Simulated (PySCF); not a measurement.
**Computed structure and properties of [Ce(Cp)3]+**

System: [Ce(Cp)3]+ (singlet); start: template (C3h). Method: PySCF 2.14.0, RKS PBE0, Ce lcecp-2-SVP with ECP46, C def2-SVP, H def2-SVP; non-relativistic Hamiltonian with scalar-relativistic core potentials where named; density fitting; no spin-orbit coupling.

Input of the relaxation:

```python
mol = gto.M(atom='''
Ce     0.00000    -0.00000    -0.00000
C      2.21899    -1.21001     0.00000
C      2.21902    -0.37390    -1.15080
C      2.21904     0.97890    -0.71120
C      2.21904     0.97890     0.71120
C      2.21902    -0.37390     1.15080
H      2.26901    -2.30000     0.00000
H      2.26902    -0.71071    -2.18740
H      2.26904     1.86072    -1.35190
H      2.26904     1.86072     1.35190
H      2.26902    -0.71071     2.18740
C     -0.06160     2.52671     0.00000
C     -0.78571     2.10868    -1.15080
C     -1.95727     1.43230    -0.71120
C     -1.95727     1.43230     0.71120
C     -0.78571     2.10868     1.15080
H      0.85735     3.11502     0.00000
H     -0.51902     2.32039    -2.18740
H     -2.74595     1.03468    -1.35190
H     -2.74595     1.03468     1.35190
H     -0.51902     2.32039     2.18740
C     -2.15739    -1.31670    -0.00000
C     -1.43331    -1.73478    -1.15080
C     -0.26177    -2.41119    -0.71120
C     -0.26177    -2.41119     0.71120
C     -1.43331    -1.73478     1.15080
H     -3.12636    -0.81502    -0.00000
H     -1.75000    -1.60968    -2.18740
H      0.47691    -2.89541    -1.35190
H      0.47691    -2.89541     1.35190
H     -1.75000    -1.60968     2.18740''',
    basis={'Ce': 'lcecp-2-SVP', 'C': 'def2-SVP', 'H': 'def2-SVP'},
    ecp={'Ce': 'lcecp-2-SVP'},
    charge=1, spin=0)
mf = dft.RKS(mol, xc='PBE0')
mf.grids.atom_grid = (50, 194)  # f atoms: unpruned, at least (60, 302)
mf = mf.density_fit()  # fitting sets: Ce AutoAux, C def2-universal-JKFIT, H def2-universal-JKFIT
mf.conv_tol = 1e-08; mf.max_cycle = 55
mf.kernel(dm0)  # dm0: converged density of the start geometry
# quasi-Newton relaxation in Cartesian coordinates to a largest gradient under 0.00045 Eh/bohr, steps kept in the point group
```

Run from Python with OMP_NUM_THREADS=8; the lines above give its settings. Where DIIS fails, smearing, a level shift and second-order steps follow.
It took 7.3 min on 8 threads of Arm Neoverse V1, with other jobs on the host, from the converged density of the start.

Course of the relaxation:

| step | energy above end (eV) | largest force component within the symmetry (eV/Å) |
| --- | --- | --- |
| 0 | 1.4132 | 1.588 |
| 1 | 0.7928 | 0.967 |
| 2 | 0.2898 | 0.286 |
| 3 | 0.1210 | 0.171 |
| 4 | 0.0428 | 0.125 |
| 5 | 0.0082 | 0.061 |
| 6 | 0.0010 | 0.031 |
| 7 | 0.0002 | 0.012 |
| 8 | 0.0000 | 0.009 |
| 9 | 0.0000 | 0.007 |

Relaxed geometry (C3h):

```xyz
31

Ce    0.0000    0.0000    0.0000
C     2.4511   -1.2161    0.0000
C     2.4127   -0.3869   -1.1435
C     2.4038    0.9689   -0.7049
C     2.4038    0.9689    0.7049
C     2.4127   -0.3869    1.1435
H     2.5061   -2.3034    0.0000
H     2.4607   -0.7223   -2.1815
H     2.4395    1.8454   -1.3521
H     2.4395    1.8454    1.3521
H     2.4607   -0.7223    2.1815
C    -0.1723    2.7308    0.0000
C    -0.8713    2.2830   -1.1435
C    -2.0410    1.5973   -0.7049
C    -2.0410    1.5973    0.7049
C    -0.8713    2.2830    1.1435
H     0.7418    3.3220    0.0000
H    -0.6048    2.4922   -2.1815
H    -2.8179    1.1899   -1.3521
H    -2.8179    1.1899    1.3521
H    -0.6048    2.4922    2.1815
C    -2.2788   -1.5146    0.0000
C    -1.5415   -1.8960   -1.1435
C    -0.3628   -2.5662   -0.7049
C    -0.3628   -2.5662    0.7049
C    -1.5415   -1.8960    1.1435
H    -3.2478   -1.0186    0.0000
H    -1.8559   -1.7699   -2.1815
H     0.3785   -3.0354   -1.3521
H     0.3785   -3.0354    1.3521
H    -1.8559   -1.7699    2.1815
```

```
     contact      Å
 Ce1–C4 (Cp)  2.686
Ce1–C14 (Cp)  2.686
Ce1–C24 (Cp)  2.686
```

On the finer grid (75, 302):

The HOMO is not given (4f levels lie in the core), the LUMO is not given (4f levels lie in the core) and the dipole about the centre of mass is 0.00 D. The set of Mulliken populations of Ce1 outside the core potential is s 2.34, p 6.38, d 2.36, f 0.10 and the D3(BJ) dispersion energy (not in the energies) is -1.056 eV.

| atom | Mulliken (e) | Löwdin (e) | spin (e) |
| --- | --- | --- | --- |
| Ce1 | 0.83 | 0.81 | 0.00 |
| C2 | -0.02 | -0.04 | 0.00 |
| C3 | -0.11 | -0.06 | 0.00 |
| C4 | -0.08 | -0.06 | 0.00 |
| C5 | -0.08 | -0.06 | 0.00 |
| C6 | -0.11 | -0.06 | 0.00 |
| H7 | 0.08 | 0.06 | 0.00 |
| H8 | 0.10 | 0.07 | 0.00 |
| H9 | 0.09 | 0.06 | 0.00 |
| H10 | 0.09 | 0.06 | 0.00 |
| H11 | 0.10 | 0.07 | 0.00 |
| C12 | -0.02 | -0.04 | 0.00 |
| C13 | -0.11 | -0.06 | 0.00 |
| C14 | -0.08 | -0.06 | 0.00 |
| C15 | -0.08 | -0.06 | 0.00 |
| C16 | -0.11 | -0.06 | 0.00 |
| H17 | 0.08 | 0.06 | 0.00 |
| H18 | 0.10 | 0.07 | 0.00 |
| H19 | 0.09 | 0.06 | 0.00 |
| H20 | 0.09 | 0.06 | 0.00 |
| H21 | 0.10 | 0.07 | 0.00 |
| C22 | -0.02 | -0.04 | 0.00 |
| C23 | -0.11 | -0.06 | 0.00 |
| C24 | -0.08 | -0.06 | 0.00 |
| C25 | -0.08 | -0.06 | 0.00 |
| C26 | -0.11 | -0.06 | 0.00 |
| H27 | 0.08 | 0.06 | 0.00 |
| H28 | 0.10 | 0.07 | 0.00 |
| H29 | 0.09 | 0.06 | 0.00 |
| H30 | 0.09 | 0.06 | 0.00 |
| H31 | 0.10 | 0.07 | 0.00 |

The large-core potential holds the 4f shell empty.

No frequency check is given here. The steps kept the symmetry C3h of the start, so a lower state may lie off it.

Taking off one Cp (charge -1, singlet; the rest: singlet) in vacuum, both parts rigid, costs 12.99 eV; the small basis without counterpoise inflates it. Most of it is the attraction of opposite charges; other ways to part are cheaper, and one spin state was tried for the rest.

One start shape was tried, so this needn't be the lowest isomer.
